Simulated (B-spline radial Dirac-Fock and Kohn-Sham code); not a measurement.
Model: multi-electron Dirac-Fock with separately optimised hole states, Breit and Lamb-shift corrections added in first order. Program: a radial atomic solver. Free atoms and ions in their tabulated ground configurations, energies from the vacuum level.

Q: Order these levels by binding energy, lowest first.
A. Rn²⁺ 3s
B. W⁶⁺ 2p3/2
C. Re 2p3/2
D. Lr²⁺ 3s
E. Hs⁷⁺ 3d3/2
F. Pa³⁺ 3p1/2

A: A (4511.0 eV), F (5040.0 eV), E (6053.5 eV), D (7957.1 eV), B (10295.6 eV), C (10545.5 eV).

Values without a named source are computed, but for edge energies of neutral atoms, which are taken from tables.
